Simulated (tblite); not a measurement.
Input of a run (GFN2-xTB geometry optimisation, gas phase (tblite 0.8.0)), started from a force field or distance geometry:
```
{"job": {"kind": "relax", "xc": "GFN2-xTB", "basis": "xTB"}, "charge": 1, "multiplicity": 1}
C      3.018700     0.588400    -0.007400
C      2.199300    -0.205700    -0.977000
O      0.884100     0.126300    -1.082100
C      0.141000     0.035500     0.076600
C     -0.232100     1.474600     0.437100
S     -1.281900    -0.997100    -0.058600
C     -2.450800    -0.471500    -1.260200
C     -2.055300    -1.386000     1.471800
F     -2.509100    -0.286000     2.173200
H      2.608300     0.677200     1.013700
H      4.023000     0.099100     0.030400
H      3.217700     1.623200    -0.403700
H      2.659600    -0.079000    -1.962800
H      2.350600    -1.304900    -0.741400
H      0.772800    -0.309200     0.926800
H     -0.744400     1.934100    -0.441900
H     -0.851600     1.512800     1.345000
H      0.691800     2.053300     0.592100
H     -2.692400    -1.326500    -1.911100
H     -3.394800    -0.099300    -0.782200
H     -2.071000     0.376200    -1.872800
H     -1.337700    -1.967900     2.107400
H     -2.950600    -2.040800     1.337400
```

Output (eV, eV/Å):
```
step      E/eV     max force
  0    -857.88735    4.087
  1    -858.58333    2.387
  2    -858.78441    0.968
  3    -858.84001    0.394
  4    -858.88449    0.408
  5    -858.91873    0.501
  6    -858.95538    0.513
  7    -858.98894    0.432
  8    -859.01627    0.350
  9    -859.03777    0.329
 10    -859.05674    0.325
 11    -859.07381    0.339
 12    -859.08757    0.241
 13    -859.09861    0.212
 14    -859.10909    0.232
 15    -859.12083    0.277
 16    -859.13348    0.319
 17    -859.14558    0.285
 18    -859.15569    0.213
 19    -859.16349    0.179
 20    -859.17056    0.229
 21    -859.17768    0.188
 22    -859.18477    0.202
 23    -859.19213    0.198
 24    -859.19936    0.191
 25    -859.20559    0.177
 26    -859.21073    0.174
 27    -859.21550    0.188
 28    -859.22093    0.223
 29    -859.22797    0.252
 30    -859.23664    0.225
 31    -859.24597    0.233
 32    -859.25538    0.248
 33    -859.26362    0.260
 34    -859.26920    0.175
 35    -859.27295    0.119
 36    -859.27611    0.161
 37    -859.27942    0.176
 38    -859.28294    0.147
 39    -859.28591    0.110
 40    -859.28807    0.124
 41    -859.29001    0.117
 42    -859.29214    0.166
 43    -859.29458    0.144
 44    -859.29706    0.096
 45    -859.29884    0.082
 46    -859.30041    0.112
 47    -859.30289    0.131
 48    -859.30516    0.092
 49    -859.30686    0.098
 50    -859.30812    0.086
 51    -859.30933    0.073
 52    -859.31055    0.071
 53    -859.31162    0.061
 54    -859.31245    0.059
 55    -859.31321    0.082
 56    -859.31409    0.099
 57    -859.31509    0.076
 58    -859.31610    0.063
 59    -859.31691    0.071
 60    -859.31788    0.069
 61    -859.31910    0.080
 62    -859.32029    0.088
 63    -859.32113    0.088
 64    -859.32174    0.074
 65    -859.32240    0.052
 66    -859.32312    0.047
 67    -859.32362    0.034
 68    -859.32387    0.042
 69    -859.32402    0.039
 70    -859.32422    0.029
 71    -859.32447    0.031
 72    -859.32467    0.023
 73    -859.32481    0.022
 74    -859.32493    0.022
 75    -859.32510    0.025
 76    -859.32530    0.033
 77    -859.32547    0.027
 78    -859.32558    0.024
 79    -859.32570    0.025
 80    -859.32586    0.026
 81    -859.32610    0.042
 82    -859.32634    0.045
 83    -859.32654    0.033
 84    -859.32668    0.026
 85    -859.32681    0.020
 86    -859.32692    0.024
 87    -859.32700    0.021
 88    -859.32706    0.019
 89    -859.32712    0.017
 90    -859.32719    0.015
 91    -859.32725    0.019
 92    -859.32731    0.020
 93    -859.32736    0.021
 94    -859.32744    0.024
 95    -859.32753    0.025
 96    -859.32764    0.020
 97    -859.32773    0.020
 98    -859.32783    0.022
 99    -859.32793    0.028
100    -859.32806    0.028
101    -859.32820    0.025
102    -859.32832    0.030
103    -859.32842    0.029
104    -859.32852    0.030
105    -859.32862    0.025
106    -859.32871    0.024
107    -859.32879    0.019
108    -859.32885    0.023
109    -859.32889    0.021
110    -859.32893    0.014
111    -859.32896    0.013
112    -859.32899    0.012
113    -859.32902    0.011
114    -859.32904    0.011
115    -859.32907    0.010
116    -859.32910    0.012
117    -859.32913    0.014
118    -859.32916    0.013
119    -859.32919    0.012
120    -859.32922    0.016
121    -859.32927    0.021
122    -859.32933    0.019
123    -859.32938    0.013
124    -859.32943    0.014
125    -859.32949    0.016
126    -859.32955    0.018
127    -859.32960    0.016
128    -859.32964    0.014
129    -859.32967    0.011
130    -859.32971    0.014
131    -859.32975    0.012
132    -859.32977    0.008
```

**Question.** Summarise the run.

**Answer.** The energy falls by 33.3 kcal/mol over 132 L-BFGS steps, the largest force on an atom goes from 4.09 to 0.008 eV/Å, and the atoms move by 0.445 Å rms after alignment. The bond that changes most is C4–S6 (sp3 carbon bound to oxygen to sulfonium sulfur), which lengthens by 0.296 Å. Bonds longer at the end by more than 0.005 Å: 5 of 22; shorter: 16. Among the angles that change most is C4–S6–C7, from 114.5° to 101.2°. Among the dihedrals that turn most is C4–S6–C7–H21, from 8° to 52°. The energy never rose by more than 1e-5 eV on the way. The first step brought 48 % of the lowering.

**Question.** What are the final bond lengths?

**Answer.** C1–C2 1.520 Å, C2–O3 1.437 Å, O3–C4 1.328 Å, C4–C5 1.499 Å, C4–S6 2.059 Å, S6–C7 1.806 Å, S6–C8 1.848 Å, C8–F9 1.344 Å, C1–H10 1.088 Å, C1–H11 1.086 Å, C1–H12 1.087 Å, C2–H13 1.091 Å, C2–H14 1.096 Å, C4–H15 1.095 Å, C5–H16 1.087 Å, C5–H17 1.085 Å, C5–H18 1.091 Å, C7–H19 1.086 Å, C7–H20 1.086 Å, C7–H21 1.087 Å, C8–H22 1.093 Å, C8–H23 1.093 Å. Numbering counts from 1 in the input's order; the species is `CCO[C@@H](C)[S@+](C)CF`.

Its lowest GFN2-xTB frequency is 5 cm⁻¹, too small to tell a flat minimum from a shallow saddle.

One conformer stands for the species.

These are computed values.

Wall times with 23 atoms in the input: GFN2-xTB harmonic vibrations run, 1 s; GFN2-xTB geometry optimisation, 1.2 s. They ran on one thread of Arm Neoverse V1. This isn't a like-for-like benchmark. The hosts were shared with other jobs.
